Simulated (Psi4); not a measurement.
HgI, charge +1, triplet, at a GFN2-xTB geometry of the parent state (such geometries of metal compounds can be far from the true shape) (a state made from the parent by changing its charge; the spin is typed, not shown lowest) (core potentials on Hg, I).

Psi4 was given this input:
```
memory 2 GB

molecule mol {
1 3
Hg   -0.000000   -0.000000   -1.184662
I     0.000000    0.000000    1.788169
}

set {
  basis def2-sv(p)
  reference uks
}

energy('cam-b3lyp')
print_variables()
```

Give the <S^2> at the level CAM-B3LYP/def2-SV(P) run with Psi4 1.11.

2.007

What number of basis functions does CAM-B3LYP/def2-SV(P) give?

51

What is the computed nuclear repulsion energy (CAM-B3LYP/def2-SV(P))?

89.0022 Eh

Give the total energy at the level CAM-B3LYP/def2-SV(P).

-450.8177 Eh

These values belong to the state on which the SCF converged, which isn't shown to be the lowest.
